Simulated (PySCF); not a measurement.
NICS in rings of unrelated molecules.

NICS = −σ at a ghost point: NICS(0) at the centroid of the ring atoms, NICS(1) 1 Å to either side along the normal of their mean plane, zz for the tensor component along that normal. Level: GIAO PBE0/pcSseg-1 (PySCF, non-relativistic, gas phase) on the GFN2-xTB geometries, one conformer each. Atom numbers follow the mapped SMILES.

**Question.** Order these rings by mean NICS(1)zz, lowest (most negative) first (ppm).
A. ring C3–C4–C5 in `[F:1][CH2:2][C@@H:3]1[CH2:4][C@H:5]1[SiH2:6][SiH2:7][PH2:8]`
B. ring N2–N3–C4–C7–N11 in `[CH3:1][n:2]1[n:3][c:4]([C:5]#[N:6])[c:7]([CH:8]2[CH2:9][CH2:10]2)[n:11]1`
C. ring C3–N4–N5–C6–C7–C9 in `[CH:1]#[C:2][c:3]1[n:4][n:5][cH:6][c:7]([SiH3:8])[c:9]1[CH3:10]`
D. ring C2–C3–C4–Si10 in `[CH2:1]=[C:2]1[CH2:3][C@@:4]([C:5]#[N:6])([CH2:7][C:8]#[N:9])[SiH2:10]1`
E. ring C5–C6–C7–C8–C9–C10 in `[CH3:1][CH:2]([CH3:3])[O:4][c:5]1[cH:6][cH:7][cH:8][cH:9][cH:10]1`
F. ring C5–C6–C7–O8–C9 in `[CH3:1][O:2][C@H:3]([F:4])[c:5]1[cH:6][cH:7][o:8][c:9]1[O-:10]` (charge -1)

**Answer.** B (-29.2), E (-27.2), C (-25.5), A (-22.5), F (-14.7), D (2.3).

| SMILES | ring | NICS(0) | NICS(1) | NICS(1)zz | HOMA | rms pucker (Å) | ring atoms with four or more neighbours |
| --- | --- | --- | --- | --- | --- | --- | --- |
| Cn1nc(C#N)c(C2CC2)n1 | 5-membered ring with 3 N; formal bonds all aromatic | -12.9 | -12.7 | -29.2 | 0.95 | 0.00 | 0 |
| CC(C)Oc1ccccc1 | 6-membered carbocycle; formal bonds all aromatic | -9.3 | -11.0 | -27.2 | 0.99 | 0.00 | 0 |
| C#Cc1nncc([SiH3])c1C | 6-membered ring with 2 N; formal bonds all aromatic | -4.9 | -11.0 | -25.5 | 0.96 | 0.00 | 0 |
| FC[C@@H]1C[C@H]1[SiH2][SiH2]P | 3-membered carbocycle; formal bonds all single | -45.2 | -8.8 | -22.5 | – | 0.00 | 3 |
| CO[C@H](F)c1ccoc1[O-] | 5-membered ring with O; formal bonds all aromatic | -9.4 | -6.7 | -14.7 | 0.00 | 0.00 | 0 |
| C=C1C[C@@](C#N)(CC#N)[SiH2]1 | 4-membered ring with Si; formal bonds all single | 2.5 | -0.8 | 2.3 | – | 0.01 | 3 |

NICS(0) gives another order. The isotropic NICS(1) ties some rings at the printed digit and otherwise keeps the order. Over the 4 rings with a HOMA value its correlation coefficient with NICS(1)zz is -0.97. HOMA uses Krygowski's 1993 parameters; it is left out where a ring has a four-coordinate atom, a triple bond, no multiple bond or a kind of bond without parameters. NICS(1) and NICS(1)zz are means over the two faces.

Time and hardware: 6 timed runs behind this (PBE0/pcSseg-1 NMR shielding; inputs of 16 to 22 atoms) took 29 s to 1.7 min of wall time each (median 54 s), on one thread of Arm Neoverse N1 or Intel Xeon Platinum 8375C (where recorded). Some machines were shared with other jobs.
